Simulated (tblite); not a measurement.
C7H12AlBr.
Atom-mapped SMILES: `[CH2:1]=[C:2]([CH3:3])[Al:4]([Br:5])[C:6](=[CH2:7])[CH2:8][CH3:9]` (hydrogens: H10, H11 on C1; H12, H13, H14 on C3; H15, H16 on C7; H17, H18 on C8; H19, H20, H21 on C9)

Computed with GFN2-xTB (tblite), gas phase: L-BFGS steps from a force-field or distance-geometry start until the largest atomic force falls under 0.01 eV/Å.

Step 83: E = -714.0744 eV
```
atom  x, y, z in Å  |  force x, y, z in eV/Å
C1      3.1749    0.3678   -0.8900   -0.009  -0.006  -0.008
C2      2.0383   -0.0018   -0.2939    0.012  -0.013   0.024
C3      1.9891   -1.2385    0.5653   -0.001  -0.016   0.005
Al4     0.4628    1.1816   -0.5898    0.005   0.003   0.024
Br5     0.7666    2.9787   -1.9390   -0.003   0.007  -0.003
C6     -1.3422    0.9812    0.2224   -0.001   0.032  -0.011
C7     -2.2009    1.9940    0.0835   -0.003   0.004  -0.001
C8     -1.7389   -0.2900    0.9291    0.000   0.008  -0.019
C9     -1.8788   -1.4214   -0.0848   -0.002  -0.016  -0.002
H10     4.0978   -0.1920   -0.8043    0.004   0.001   0.019
H11     3.2308    1.2603   -1.5009    0.007  -0.005  -0.027
H12     1.2428   -1.9367    0.1871   -0.005  -0.009  -0.003
H13     2.9550   -1.7436    0.5896   -0.005   0.015   0.013
H14     1.7029   -0.9796    1.5860    0.016   0.013  -0.025
H15    -1.9281    2.9006   -0.4446   -0.013  -0.017   0.003
H16    -3.2084    1.9754    0.4812    0.016  -0.003   0.010
H17    -2.6811   -0.1536    1.4666   -0.001  -0.008   0.004
H18    -0.9659   -0.5640    1.6536   -0.006   0.028   0.010
H19    -2.6860   -1.2146   -0.7854    0.016   0.009   0.024
H20    -2.0870   -2.3614    0.4204    0.003  -0.036  -0.029
H21    -0.9525   -1.5253   -0.6557   -0.030   0.006  -0.007
```

Step 84: E = -714.0747 eV
```
atom  x, y, z in Å  |  force x, y, z in eV/Å
C1      3.1732    0.3615   -0.8957   -0.011  -0.005  -0.006
C2      2.0361   -0.0029   -0.2974    0.015  -0.006   0.024
C3      1.9857   -1.2335    0.5702    0.001  -0.019  -0.003
Al4     0.4593    1.1787   -0.5939    0.014   0.011   0.025
Br5     0.7654    2.9737   -1.9458   -0.007   0.005  -0.002
C6     -1.3435    0.9817    0.2242   -0.002   0.020   0.000
C7     -2.2002    1.9970    0.0936   -0.003   0.010  -0.003
C8     -1.7414   -0.2914    0.9269    0.004   0.003  -0.014
C9     -1.8716   -1.4210   -0.0903   -0.002  -0.015   0.013
H10     4.0953   -0.1999   -0.8072   -0.006   0.010   0.019
H11     3.2303    1.2514   -1.5104    0.008  -0.012  -0.029
H12     1.2438   -1.9365    0.1923   -0.006  -0.013  -0.001
H13     2.9530   -1.7349    0.6027   -0.001   0.008   0.015
H14     1.6930   -0.9684    1.5874    0.014   0.013  -0.021
H15    -1.9268    2.9051   -0.4304   -0.009  -0.002  -0.008
H16    -3.2064    1.9794    0.4941    0.010  -0.006   0.014
H17    -2.6869   -0.1580    1.4602    0.013  -0.012  -0.006
H18    -0.9712   -0.5652    1.6548   -0.014   0.034   0.006
H19    -2.6764   -1.2176   -0.7934    0.002   0.019   0.009
H20    -2.0772   -2.3630    0.4114    0.000  -0.051  -0.018
H21    -0.9422   -1.5193   -0.6567   -0.020   0.008  -0.016
```

Step 85: E = -714.0751 eV
```
atom  x, y, z in Å  |  force x, y, z in eV/Å
C1      3.1706    0.3543   -0.9024   -0.010  -0.002  -0.003
C2      2.0336   -0.0046   -0.3006    0.014   0.004   0.016
C3      1.9820   -1.2284    0.5758    0.004  -0.017  -0.010
Al4     0.4554    1.1754   -0.5979    0.021   0.019   0.022
Br5     0.7633    2.9674   -1.9539   -0.011   0.002   0.001
C6     -1.3453    0.9827    0.2263   -0.004   0.001   0.010
C7     -2.1994    2.0010    0.1052    0.000   0.012  -0.003
C8     -1.7445   -0.2928    0.9240    0.007  -0.005  -0.006
C9     -1.8630   -1.4209   -0.0964   -0.002  -0.012   0.024
H10     4.0921   -0.2083   -0.8106   -0.015   0.017   0.017
H11     3.2289    1.2409   -1.5223    0.006  -0.022  -0.027
H12     1.2455   -1.9371    0.1983   -0.005  -0.015   0.003
H13     2.9513   -1.7247    0.6184    0.005  -0.002   0.016
H14     1.6822   -0.9555    1.5884    0.009   0.010  -0.010
H15    -1.9249    2.9109   -0.4137   -0.004   0.017  -0.021
H16    -3.2037    1.9845    0.5094    0.000  -0.009   0.019
H17    -2.6941   -0.1633    1.4522    0.027  -0.015  -0.019
H18    -0.9782   -0.5656    1.6570   -0.019   0.036   0.002
H19    -2.6647   -1.2207   -0.8032   -0.011   0.026  -0.003
H20    -2.0658   -2.3658    0.4003   -0.001  -0.055  -0.007
H21    -0.9301   -1.5123   -0.6579   -0.010   0.010  -0.022
```

Step 86: E = -714.0756 eV
```
atom  x, y, z in Å  |  force x, y, z in eV/Å
C1      3.1664    0.3444   -0.9120   -0.005   0.002   0.003
C2      2.0301   -0.0067   -0.3041    0.008   0.014   0.001
C3      1.9775   -1.2217    0.5839    0.010  -0.011  -0.013
Al4     0.4507    1.1717   -0.6020    0.025   0.027   0.017
Br5     0.7603    2.9583   -1.9652   -0.016  -0.002   0.005
C6     -1.3476    0.9843    0.2296   -0.008  -0.022   0.015
C7     -2.1977    2.0071    0.1211    0.005   0.008  -0.002
C8     -1.7492   -0.2950    0.9198    0.010  -0.016   0.003
C9     -1.8514   -1.4213   -0.1047   -0.002  -0.007   0.029
H10     4.0869   -0.2196   -0.8158   -0.020   0.023   0.013
H11     3.2259    1.2261   -1.5391    0.003  -0.034  -0.022
H12     1.2487   -1.9388    0.2069    0.001  -0.014   0.009
H13     2.9496   -1.7103    0.6411    0.010  -0.015   0.014
H14     1.6676   -0.9382    1.5901   -0.002   0.004   0.004
H15    -1.9211    2.9194   -0.3911    0.000   0.037  -0.032
H16    -3.1997    1.9921    0.5302   -0.011  -0.010   0.023
H17    -2.7044   -0.1709    1.4404    0.040  -0.016  -0.033
H18    -0.9886   -0.5655    1.6596   -0.022   0.034  -0.001
H19    -2.6500   -1.2255   -0.8158   -0.023   0.029  -0.011
H20    -2.0482   -2.3714    0.3847   -0.002  -0.042   0.003
H21    -0.9146   -1.5015   -0.6611   -0.002   0.012  -0.024
```

Question: Estimate the geometry and energy of step 87. (The exact step hangs on the optimiser's Hessian estimate; all steps are aligned on step 86, rigid shifts and turns removed.)

Answer: E = -714.0763 eV, largest force 0.057 eV/Å
```
atom  x, y, z in Å  |  force x, y, z in eV/Å
C1      3.1612    0.3332   -0.9229    0.000   0.006   0.010
C2      2.0264   -0.0086   -0.3073   -0.001   0.017  -0.014
C3      1.9726   -1.2141    0.5933    0.016  -0.001  -0.008
Al4     0.4466    1.1693   -0.6046    0.021   0.029   0.012
Br5     0.7577    2.9491   -1.9767   -0.021  -0.002   0.009
C6     -1.3497    0.9860    0.2336   -0.008  -0.041   0.008
C7     -2.1951    2.0139    0.1383    0.007   0.003   0.001
C8     -1.7541   -0.2980    0.9145    0.015  -0.021   0.010
C9     -1.8398   -1.4223   -0.1139    0.000  -0.004   0.019
H10     4.0801   -0.2326   -0.8224   -0.018   0.024   0.007
H11     3.2222    1.2090   -1.5583   -0.001  -0.041  -0.019
H12     1.2527   -1.9410    0.2176    0.011  -0.007   0.014
H13     2.9478   -1.6935    0.6681    0.014  -0.028   0.006
H14     1.6513   -0.9184    1.5920   -0.015  -0.006   0.018
H15    -1.9160    2.9289   -0.3673    0.002   0.045  -0.033
H16    -3.1947    2.0001    0.5525   -0.018  -0.009   0.021
H17    -2.7146   -0.1798    1.4268    0.040  -0.016  -0.038
H18    -0.9998   -0.5659    1.6614   -0.016   0.027   0.005
H19    -2.6379   -1.2319   -0.8267   -0.029   0.024  -0.014
H20    -2.0252   -2.3797    0.3673   -0.002  -0.009   0.009
H21    -0.9006   -1.4867   -0.6688    0.003   0.010  -0.023
```

The energy changes by -0.0007 eV. The first-order estimate −F·Δx gives -0.0009 eV and the mean of the old and new forces, exact on a quadratic surface, -0.0007 eV. The step makes an angle of 86° with the force vector and moves no atom by more than 0.032 Å.

The cost below is that of the whole relaxation. The run took 5.3 s on Intel Xeon at 2.50 GHz, one thread, shared host.
